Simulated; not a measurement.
Reaction (formal exchange of groups at the Si–Cl bond): `CO[Si](Cl)(Cl)Cl` + `C1=NCO1` → `CO[SiH](Cl)Cl` + `ClC1=NCO1`

Computed with an electronic-structure code on PBE0-D4/def2-TZVP structures; ΔE is electronic, products minus reactants. CCSD(T)/CBS is the MP2 limit (def2-TZVPP, def2-QZVPP) plus CCSD(T) − MP2 in def2-TZVPP, frozen cores. Functionals use def2-TZVPP. HSE06 is defined as in plane-wave codes. Each species was taken in one conformer, which may not be the lowest.

CCSD(T)/CBS gives +145.5 kJ/mol.

**Question.** Another level gave +134.3 kJ/mol. Which?
A. HSE06/def2-TZVPP
B. LC-ωPBE/def2-TZVPP
C. BHLYP-D4/def2-TZVPP
D. PBE-D4/def2-TZVPP

**Answer.** A. HSE06 134.3, LC-ωPBE 139.6, BHLYP-D4 147.3, PBE-D4 129.7 kJ/mol.

Largest T1 diagnostic among the species: 0.015.

At CCSD(T), def2-SVP lies −12.1 kJ/mol from the extrapolated value and def2-TZVPP −5.2 kJ/mol. The D4 term adds +5.2 kJ/mol with B3LYP and +2.8 kJ/mol with PBE0; it sums over pairs of atoms, weighted by their polarisabilities, and B3LYP, whose exchange is more repulsive, gets the larger term. From BLYP to BHLYP (50 % exact exchange), in def2-TZVPP and without D4, ΔE moves by +15.4 kJ/mol.

B3LYP here is the variant with VWN-RPA as its local correlation; programs differ in this.

CCSD(T)/CBS has its own doubt, a few kJ/mol and more with outer-core shells, so smaller differences from it don't rank the levels.

Wall times of runs on species here (7 to 9 atoms): LC-wPBE/def2-TZVPP single point (2 runs), 1.8 to 2.6 s each on 2 threads; PBE0-D4/def2-TZVP vibrational analysis (4 runs), 62 s to 3.6 min each on 2 to 4 threads. The processor was Arm Neoverse V1. The hosts were shared, so the times are rough. The program was a development build.
